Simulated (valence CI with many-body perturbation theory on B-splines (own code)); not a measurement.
Forbidden lines of No XXXI

Method: valence CI with perturbative core correlation (CI+MBPT): four valence electrons over a frozen Dirac-Fock core [Xe] 4f14, a basis of 9 s, 9 p, 10 d, 8 f, 5 g, 3 h, 1 i functions for each j, with the one-electron correlation potential Σ1, the two-electron term Σ2, the three-electron term Σ3, Breit, model QED; selected CI, second order for the rest (own B-spline code, finite nucleus).

The last digits are not significant, and no measured levels were compared; by estimate large intervals hold to a few tenths of a per cent, small ones and those within an open d or f shell to about a per cent. Only levels of the ground parity were solved; by the run's estimate the other parity begins above the list, which can be wrong where configurations are misplaced.

Lines 51 to 100 of 114 in falling wavelength, among levels below 810890 cm⁻¹, chosen from the decays that carry over 1 % of a level's rate. Wavelengths and rates use the calculated energies. Electric multipoles are in the length gauge, E1 and E2 with the static RPA response of the core. Weak lines are less certain than strong ones. Lines between different terms over intervals too small for the method are left out, as are lines whose strength nearly cancels. The highest levels of a list are the least certain. Branching is blank where the lifetime is uncertain.

Levels are named by their leading jj configuration (3d3/2^4 stands for four electrons in 3d with j = 3/2), which in mixed levels can hold well under half, so a name can repeat and another be missing. Letters in brackets count levels of one name in rising energy.

```tsv
λ vac (nm)	Upper	Lower	Type	A (s⁻¹)	Branch %
57.28	(5d3/2 5d5/2^3) J=3 [a]	(5d3/2^2 5d5/2^2) J=3 [a]	M1	7.41e+04	34.5
57.17	(5d3/2 5d5/2^3) J=4 [a]	(5d3/2^2 5d5/2^2) J=4 [a]	M1	1.34e+05	69.9
57.14	(5d3/2^2 5d5/2^2) J=6	(5d3/2^3 5d5/2) J=4	E2	5.12e+01	92.5
57.09	(5d3/2 5d5/2^3) J=4 [b]	(5d3/2^2 5d5/2^2) J=4 [c]	M1	3.15e+04	26.1
56.87	(5d3/2^2 5d5/2^2) J=2 [b]	(5d3/2^3 5d5/2) J=3	M1	5.17e+02	1.8
56.34	(5d3/2^2 5d5/2^2) J=3 [b]	(5d3/2^3 5d5/2) J=2	M1	1.74e+03	2.9
56.05	(5d5/2^4) J=2	(5d3/2 5d5/2^3) J=3 [b]	M1	1.94e+04	7.0
55.87	(5d3/2 5d5/2^3) J=3 [b]	(5d3/2^2 5d5/2^2) J=2 [b]	M1	2.21e+04	17.4
55.76	(5d3/2 5d5/2^3) J=2 [a]	(5d3/2^2 5d5/2^2) J=3 [b]	M1	5.01e+04	29.7
55.72	(5d3/2 5d5/2^3) J=5	(5d3/2^2 5d5/2^2) J=5	M1	2.89e+04	27.0
55.70	(5d5/2^4) J=4	(5d3/2 5d5/2^3) J=5	M1	3.30e+04	12.1
55.37	(5d3/2 5d5/2^3) J=1 [b]	(5d3/2^2 5d5/2^2) J=2 [c]	M1	4.50e+04	29.6
55.27	(5d3/2 5d5/2^3) J=3 [b]	(5d3/2^2 5d5/2^2) J=4 [b]	M1	1.67e+04	13.1
54.93	(5d3/2 5d5/2^3) J=3 [c]	(5d3/2^2 5d5/2^2) J=2 [c]	M1	3.30e+04	30.4
54.93	(5d3/2^2 5d5/2^2) J=3 [b]	(5d3/2^3 5d5/2) J=4	M1	4.50e+04	75.3
54.90	(5d3/2 5d5/2^3) J=6	(5d3/2^2 5d5/2^2) J=5	M1	4.89e+04	54.4
54.72	(5d3/2^2 5d5/2^2) J=2 [b]	(5d3/2^3 5d5/2) J=2	M1	2.34e+04	82.3
54.55	(5d5/2^4) J=2	(5d3/2 5d5/2^3) J=2 [a]	M1	7.20e+04	25.8
54.28	(5d3/2 5d5/2^3) J=3 [b]	(5d3/2^2 5d5/2^2) J=3 [b]	M1	4.88e+04	38.4
54.15	(5d3/2 5d5/2^3) J=3 [a]	(5d3/2^2 5d5/2^2) J=2 [a]	M1	1.23e+05	57.1
53.95	(5d3/2^2 5d5/2^2) J=4 [b]	(5d3/2^3 5d5/2) J=4	M1	4.61e+02	2.4
53.60	(5d3/2 5d5/2^3) J=2 [a]	(5d3/2^2 5d5/2^2) J=1	M1	1.93e+04	11.4
53.37	(5d3/2^3 5d5/2) J=2	(5d3/2^4) J=0	E2	2.67e+02	35.4
52.37	(5d3/2 5d5/2^3) J=2 [b]	(5d3/2^2 5d5/2^2) J=2 [c]	M1	5.12e+04	46.4
52.02	(5d3/2 5d5/2^3) J=5	(5d3/2^2 5d5/2^2) J=4 [a]	M1	1.78e+04	16.6
51.27	(5d5/2^4) J=4	(5d3/2 5d5/2^3) J=3 [a]	M1	8.51e+04	31.2
51.20	(5d3/2 5d5/2^3) J=1 [a]	(5d3/2^2 5d5/2^2) J=2 [a]	M1	1.07e+05	40.4
51.18	(5d3/2 5d5/2^3) J=1 [a]	(5d3/2^2 5d5/2^2) J=0 [a]	M1	9.62e+04	36.3
50.79	(5d5/2^4) J=4	(5d3/2 5d5/2^3) J=4 [a]	M1	1.35e+05	49.6
49.55	(5d5/2^4) J=0	(5d3/2 5d5/2^3) J=1 [b]	M1	2.31e+05	68.5
49.27	(5d3/2^2 5d5/2^2) J=2 [c]	(5d3/2^3 5d5/2) J=3	M1	8.01e+04	73.2
49.12	(5d5/2^4) J=2	(5d3/2 5d5/2^3) J=1 [a]	M1	9.77e+04	35.1
48.66	(5d3/2 5d5/2^3) J=2 [a]	(5d3/2^2 5d5/2^2) J=3 [a]	M1	4.42e+04	26.2
48.40	(5d3/2 5d5/2^3) J=0	(5d3/2^2 5d5/2^2) J=1	M1	9.82e+04	98.4
48.14	(5d3/2 5d5/2^3) J=1 [b]	(5d3/2^2 5d5/2^2) J=2 [b]	M1	3.32e+03	2.2
47.65	(5d3/2^2 5d5/2^2) J=2 [c]	(5d3/2^3 5d5/2) J=2	M1	2.76e+04	25.3
47.53	(5d3/2 5d5/2^3) J=3 [b]	(5d3/2^2 5d5/2^2) J=3 [a]	M1	1.34e+04	10.6
47.36	(5d3/2 5d5/2^3) J=3 [c]	(5d3/2^2 5d5/2^2) J=4 [b]	M1	5.29e+03	4.9
47.05	(5d3/2 5d5/2^3) J=3 [b]	(5d3/2^2 5d5/2^2) J=4 [a]	M1	1.51e+04	11.9
46.97	(5d3/2^2 5d5/2^2) J=4 [c]	(5d3/2^3 5d5/2) J=3	M1	2.87e+04	
46.68	(5d5/2^4) J=2	(5d3/2 5d5/2^3) J=3 [a]	M1	7.08e+04	25.4
46.32	(5d3/2^2 5d5/2^2) J=2 [b]	(5d3/2^3 5d5/2) J=1	M1	3.55e+03	12.5
45.98	(5d3/2 5d5/2^3) J=4 [b]	(5d3/2^2 5d5/2^2) J=3 [b]	M1	3.32e+04	27.5
45.86	(5d3/2 5d5/2^3) J=2 [b]	(5d3/2^2 5d5/2^2) J=2 [b]	M1	3.17e+03	2.9
45.41	(5d3/2 5d5/2^3) J=1 [b]	(5d3/2^2 5d5/2^2) J=1	M1	2.36e+04	15.5
45.35	(5d3/2 5d5/2^3) J=3 [b]	(5d3/2^2 5d5/2^2) J=2 [a]	M1	2.99e+03	2.3
44.78	(5d3/2 5d5/2^3) J=2 [b]	(5d3/2^2 5d5/2^2) J=3 [b]	M1	9.63e+03	8.7
43.37	(5d3/2 5d5/2^3) J=2 [b]	(5d3/2^2 5d5/2^2) J=1	M1	2.17e+04	19.7
42.92	(5d3/2 5d5/2^3) J=4 [b]	(5d3/2^2 5d5/2^2) J=5	M1	4.04e+04	33.5
41.83	(5d3/2^2 5d5/2^2) J=2 [d]	(5d3/2^3 5d5/2) J=3	M1	1.51e+03	19.6
```

Timing: the run behind this took 2.3 min on one thread of Arm Neoverse V2. The host was shared, so the time is rough.
